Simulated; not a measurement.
Results of a calculation; reference values are marked as such.
Md III, 99 electrons, occupied as [Rn] 5f13 (the NIST ground configuration). Level of theory: Dirac Kohn-Sham, exchange-only PBE, spin-unpolarised, spherical densities, finite nucleus; open shells fill j = l - 1/2 first; Fermi nuclear charge, rms radius 5.89 fm (estimated from 0.836 A^(1/3) + 0.57 fm) (a radial shooting solver on a logarithmic mesh with Libxc functionals).

Unscreened Slater integrals over Kohn-Sham orbitals (eV). Large and small components are both included.

integral,value
"F0(5f7/2,5f7/2)",22.582
"F2(5f7/2,5f7/2)",10.994
"F4(5f7/2,5f7/2)",7.1260
"F6(5f7/2,5f7/2)",5.2165
"F0(5f7/2,5f5/2)",23.006
"F2(5f7/2,5f5/2)",11.224
"F4(5f7/2,5f5/2)",7.2842
"G2(5f7/2,5f5/2)",11.203
"G4(5f7/2,5f5/2)",7.2736
"G6(5f7/2,5f5/2)",5.3285
"F0(5f7/2,6p3/2)",16.954
"F2(5f7/2,6p3/2)",7.0653
"G2(5f7/2,6p3/2)",4.4331
"G4(5f7/2,6p3/2)",3.2596
"F0(5f7/2,6p1/2)",19.425
"G4(5f7/2,6p1/2)",4.7437
"F0(5f5/2,5f5/2)",23.450
"F2(5f5/2,5f5/2)",11.478
"F4(5f5/2,5f5/2)",7.4616
"F0(5f5/2,6p3/2)",17.122
"F2(5f5/2,6p3/2)",6.9836
"G2(5f5/2,6p3/2)",4.1940
"G4(5f5/2,6p3/2)",3.1132
"F0(5f5/2,6p1/2)",19.676
"G2(5f5/2,6p1/2)",6.4045
"F0(6p3/2,6p3/2)",14.744
"F2(6p3/2,6p3/2)",8.0110
"F0(6p3/2,6p1/2)",16.010
"G2(6p3/2,6p1/2)",7.8750
"F0(6p1/2,6p1/2)",17.828

Run time: the run behind this took 0.27 s of wall time on one thread (processor not recorded).
